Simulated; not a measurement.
A set of 12 reactions (atomization), with CCSD(T)/CBS values in kJ/mol:

```json
{"reaction": "`N[Si@H](O)N[Si@@H](N)F` → F• + 8 H• + 3 N• + O• + 2 Si•", "ΔE": "5679.2"}
{"reaction": "`O[SiH]1OCO1` → C• + 4 H• + 3 O• + Si•", "ΔE": "3705.8"}
{"reaction": "`Oc1cccs1` → 4 C• + 4 H• + O• + S•", "ΔE": "4429.2"}
{"reaction": "`C=C=C(F)CN` → 4 C• + F• + 6 H• + N•", "ΔE": "4887.4"}
{"reaction": "`CN=C(F)F` → 2 C• + 2 F• + 3 H• + N•", "ΔE": "3178.1"}
{"reaction": "`C=C[CH2][SnH3]` → 3 C• + 8 H• + Sn•", "ΔE": "4210.7"}
{"reaction": "`N[SiH](N)[SiH3]` → 8 H• + 2 N• + 2 Si•", "ΔE": "3881.2"}
{"reaction": "`[CH3][Al-]([OH2+])([Cl])[Cl]` → Al• + C• + 2 Cl• + 5 H• + O•", "ΔE": "3547.0"}
{"reaction": "`[GaH2][GeH3]` → Ga• + Ge• + 5 H•", "ΔE": "1648.1"}
{"reaction": "`F[Si](F)(Cl)N[SiH2]Cl` → 2 Cl• + 2 F• + 3 H• + N• + 2 Si•", "ΔE": "3810.5"}
{"reaction": "`NC#[C][GeH3]` → 2 C• + Ge• + 5 H• + N•", "ΔE": "3189.4"}
{"reaction": "`[SiH3][SiH2]B[CH]([GaH2])[GeH3]` → B• + C• + Ga• + Ge• + 12 H• + 2 Si•", "ΔE": "5405.6"}
```

Calculated with an electronic-structure code (gas phase, PBE0-D4/def2-TZVP geometries, no zero-point term in ΔE). CCSD(T)/CBS is the MP2 limit (def2-TZVPP, def2-QZVPP) plus CCSD(T) − MP2 in def2-TZVPP, frozen cores. Small cases extrapolate CCSD(T) itself. Functionals use def2-TZVPP. No spin–orbit coupling; open shells (•) take unrestricted orbitals. Spin–orbit coupling would lower the free atoms: a little for Al, B, C, Cl, F, O, S, Si; clearly for Ga, Ge; strongly for Sn. Elements past krypton have def2 core potentials. For Ga, Ge, Sn outer-core shells are correlated without core-valence functions, so the limit isn't a true one: a few kJ/mol of doubt a bond, and 10 to 20 or more in all where bonds break to atoms. Scalar relativity is left out up to krypton. Each species was taken in one conformer, which may not be the lowest. Close contacts that the SMILES don't draw, and that count in the energies: H···Ga 1.97 Å in `[SiH3][SiH2]B[CH]([GaH2])[GeH3]`.

**Question.** Give the mean, mean absolute and largest difference (level minus CCSD(T)/CBS, kJ/mol) for: PBE-D4, ωB97X-V, ωB97M-V, PBE, r2SCAN, PBE0, HF/def2-TZVPP, MP2/def2-TZVPP, SCS-MP2/def2-TZVPP, CCSD/def2-TZVPP, HF/def2-QZVPP, MP2/def2-QZVPP, SCS-MP2/def2-QZVPP, MP2/CBS(def2). (An estimate is asked.)

**Answer.** Computed: 
| level | mean | mean absolute | largest |
| --- | --- | --- | --- |
| PBE-D4 | 60.0 | 74.7 | 211.9 |
| ωB97X-V | 9.4 | 13.6 | 26.8 |
| ωB97M-V | 3.0 | 15.1 | 32.3 |
| PBE | 34.5 | 73.5 | 185.5 |
| r2SCAN | -6.7 | 22.6 | -60.3 |
| PBE0 | -34.6 | 59.1 | -110.5 |
| HF/def2-TZVPP | -1134.9 | 1134.9 | -1749.0 |
| MP2/def2-TZVPP | -45.0 | 53.0 | -127.3 |
| SCS-MP2/def2-TZVPP | -62.8 | 62.8 | -106.1 |
| CCSD/def2-TZVPP | -173.3 | 173.3 | -283.9 |
| HF/def2-QZVPP | -1128.1 | 1128.1 | -1730.8 |
| MP2/def2-QZVPP | 20.1 | 54.3 | 107.7 |
| SCS-MP2/def2-QZVPP | 11.2 | 24.6 | 45.8 |
| MP2/CBS(def2) | 64.3 | 75.8 | 159.9 |

The largest T1 diagnostic in the set is 0.018, for Al• (customary mark 0.045).

CCSD(T)/CBS is a level of theory with its own doubt, and the functionals carry their triple-zeta basis error, so these figures describe this set and don't rank the functionals.

Wall-clock times of runs on species here (7 to 18 atoms): PBE-D4/def2-TZVPP single point (12 runs), 0.7 to 11 s each on 2 to 4 threads, plus one NVIDIA H100 GPU for 3 of the runs; wB97X-V/def2-TZVPP single point (12 runs), 2 to 17 s each on 2 to 4 threads, plus one NVIDIA H100 GPU for 3 of the runs; wB97M-V/def2-TZVPP single point (12 runs), 2.9 to 24 s each on 2 to 4 threads, plus one NVIDIA H100 GPU for 3 of the runs; MP2/def2-QZVPP single point (11 runs), 4.6 to 52 s each on 2 to 4 threads, plus one NVIDIA H100 GPU for 2 of the runs; CCSD(T)/def2-TZVPP single point (12 runs), 7.5 s to 5.4 min each on 2 to 4 threads, plus one NVIDIA H100 GPU for 3 of the runs; PBE0-D4/def2-TZVP vibrational analysis (9 runs), 24 s to 13 min each on 2 to 4 threads, plus one NVIDIA H100 GPU for one of the runs. They ran on various AMD EPYC, Arm Neoverse and Intel Xeon processors (where recorded). Some hosts and some GPUs were shared, so the times are rough. The program was a development build.
